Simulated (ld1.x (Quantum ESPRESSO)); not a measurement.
Pseudopotential generation for Ru (Z = 44): PAW, PBE, scalar-relativistic.

ld1.x (Quantum ESPRESSO) 7.5 was run on this input:

```
&input
   title='Ru', zed=44., rel=1, dft='PBE', iswitch=3,
   config='[Kr] 4d7.5 5s0.5 5p0',
   nld=3, rlderiv=2.45, eminld=-8.0, emaxld=5.0, deld=0.04
 /
 &inputp
   pseudotype=3, lpaw=.true., tm=.true., lloc=-2, rcloc=1.90,
   nlcc=.true., new_core_ps=.true.,
   which_augfun='GAUSS', rmatch_augfun=1.80,
   file_pseudopw='Ru.UPF', file_wfcaegen='ae.wfc', file_wfcncgen='nc.wfc', file_beta='beta', file_chi='chi', file_wfcusgen='us.wfc'
 /
6
4S  1  0   2.00   0.00  1.60  1.80  0.0
5S  2  0   0.50   0.00  1.60  1.80  0.0
4P  2  1   6.00   0.00  1.75  2.25  0.0
5P  3  1   0.00   0.00  1.75  2.25  0.0
4D  3  2   7.50   0.00  1.80  2.20  0.0
4D  3  2   0.00   0.10  1.80  2.20  0.0
 &test
   configts(1)='4s2 4p6 4d7.5 5s0.5 5p0'
 /
```

Command:

```bash
ld1.x < Ru.in > Ru.out
```

Output (shortened: banner, matrices, multipoles, cross overlaps and the repeated all-electron block are left out):

```
Program LD1 v.7.5
     --------------------------- All-electron run ----------------------------

     Ru
     scalar relativistic calculation

     atomic number is 44.00
     dft =PBE   lsd =0 sic =0 latt =0  beta=0.20 tr2=1.0E-14
     Exchange-correlation= PBE
                           (   1   4   3   4   0   0   0)
     mesh =1233 r(mesh) = 101.06970 a.u. xmin = -7.00 dx = 0.01250
     1 Ry =  13.60569312 eV, c = 137.03599908

     n l     nl                  e(Ry)          e(Ha)          e(eV)
     1 0     1S 1( 2.00)     -1612.2761      -806.1381    -21936.1340
     2 0     2S 1( 2.00)      -231.7119      -115.8559     -3152.6007
     2 1     2P 1( 6.00)      -207.5084      -103.7542     -2823.2959
     3 0     3S 1( 2.00)       -40.7107       -20.3554      -553.8976
     3 1     3P 1( 6.00)       -32.7566       -16.3783      -445.6758
     4 0     4S 1( 2.00)        -5.5052        -2.7526       -74.9014
     4 1     4P 1( 6.00)        -3.3080        -1.6540       -45.0070
     3 2     3D 1(10.00)       -19.9595        -9.9797      -271.5622
     4 2     4D 1( 7.50)        -0.3025        -0.1512        -4.1156
     5 0     5S 1( 0.50)        -0.2792        -0.1396        -3.7989
     5 1     5P 1( 0.00)        -0.0520        -0.0260        -0.7077

     final scf error:  7.2E-15 reached in  30 iterations

     Etot =   -9061.533934 Ry,   -4530.766967 Ha, -123288.449923 eV

     Ekin =    9370.510358 Ry,    4685.255179 Ha,  127492.288342 eV
     Encl =  -21863.903218 Ry,  -10931.951609 Ha, -297473.557658 eV
     Eh   =    3698.761633 Ry,    1849.380816 Ha,   50324.215712 eV
     Exc  =    -266.902707 Ry,    -133.451353 Ha,   -3631.396320 eV

     normalization and overlap integrals

     s(1S/1S) =  1.000000  <r> =   0.0334  <r2> =    0.0015  r(max) =   0.0216
     s(2S/2S) =  1.000000  <r> =   0.1457  <r2> =    0.0250  r(max) =   0.1229
     s(2P/2P) =  1.000000  <r> =   0.1270  <r2> =    0.0197  r(max) =   0.0981
     s(3S/3S) =  1.000000  <r> =   0.4027  <r2> =    0.1856  r(max) =   0.3600
     s(3P/3P) =  1.000000  <r> =   0.4030  <r2> =    0.1888  r(max) =   0.3555
     s(4S/4S) =  1.000000  <r> =   1.0202  <r2> =    1.1804  r(max) =   0.9193
     s(4P/4P) =  1.000000  <r> =   1.1314  <r2> =    1.4703  r(max) =   0.9785
     s(3D/3D) =  1.000000  <r> =   0.3841  <r2> =    0.1767  r(max) =   0.3022
     s(4D/4D) =  1.000000  <r> =   1.7585  <r2> =    3.9440  r(max) =   1.2255
     s(5S/5S) =  1.000000  <r> =   3.4902  <r2> =   14.1872  r(max) =   2.7963
     s(5P/5P) =  1.000000  <r> =   5.6914  <r2> =   39.2577  r(max) =   4.1716

     ------------------------ End of All-electron run ------------------------

     --------------------- Generating PAW atomic setup --------------------

      Generating local potential from pseudized AE potential:
      Matching radius rcloc =   1.9000
      Enforcing V''(0)=0 (lloc=-2)

      Local pseudo, rcloc= 1.898 Estimated cut-off energy=     9.08 Ry

      Computing core charge for nlcc:

       r > 0.66 : true rho core
      Core charge pseudized with two Bessel functions
      Integrated core pseudo-charge :  16.36
      Wfc-us  4S rcutus= 1.805  Estimated cut-off energy=    17.24 Ry
      Wfc-us  5S rcutus= 1.805  Estimated cut-off energy=    35.09 Ry
      Wfc-us  4P rcutus= 2.261  Estimated cut-off energy=    17.30 Ry
      Wfc-us  5P rcutus= 2.261  Estimated cut-off energy=    32.41 Ry
      Wfc-us  4D rcutus= 2.205  Estimated cut-off energy=    23.92 Ry
      Wfc-us  4D rcutus= 2.205  Estimated cut-off energy=    27.16 Ry

     Required augmentation: GAUSS   radius:    1.800000
     Message from routine us2paw:
     GAUSS augmentation functions are ususally harder than BESSEL; use BESSEL instead unless you have discontinuity in local potential

     Estimated PAW energy = -431.020226 Ryd

     ------------------- End of pseudopotential generation -------------------

     Computing logarithmic derivative in   2.45243
     Computing logarithmic derivative in   2.45243
     Computing the partial wave expansion
     R is outside the sphere for l=    0 j= 0.00
     R is outside the sphere for l=    0 j= 0.00
     R is outside the sphere for l=    1 j= 0.00
     R is outside the sphere for l=    1 j= 0.00
     R is outside the sphere for l=    2 j= 0.00
     R is outside the sphere for l=    2 j= 0.00

     ---------------------- Testing the pseudopotential ----------------------

     Ru
     scalar relativistic calculation

     atomic number is 44.00   valence charge is 16.00
     dft = SLA  PW   PBX  PBC   lsd =0 sic =0 latt =0  beta=0.20 tr2=1.0E-14
     mesh =1233 r(mesh) = 101.06970 xmin = -7.00 dx = 0.01250

     n l     nl             e AE (Ry)        e PS (Ry)    De AE-PS (Ry)
     1 0     4S   1( 2.00)       -5.50515       -5.50514       -0.00001
     2 1     4P   1( 6.00)       -3.30795       -3.30795       -0.00001
     3 2     4D   1( 7.50)       -0.30249       -0.30249       -0.00000
     2 0     5S   1( 0.50)       -0.27921       -0.27921       -0.00000
     3 1     5P   1( 0.00)       -0.05202       -0.05202       -0.00000

     eps = 3.6E-16  iter =  6

     Etot =   -9061.533934 Ry,   -4530.766967 Ha, -123288.449923 eV
     Etotps =  -431.020224 Ry,    -215.510112 Ha,   -5864.328898 eV

     Ekin =     260.738216 Ry,     130.369108 Ha,    3547.524148 eV
     Encl =    -587.657952 Ry,    -293.828976 Ha,   -7995.493759 eV
     Ehrt =     162.802252 Ry,      81.401126 Ha,    2215.037475 eV
     Ecxc =    -266.902739 Ry,    -133.451370 Ha,   -3631.396762 eV
     (Ecc =     -69.063364 Ry,     -34.531682 Ha,    -939.654933 eV)

     ---------------------- End of pseudopotential test ----------------------
```

Generation and configuration tests took about 2.5 s on one core of a shared server CPU.
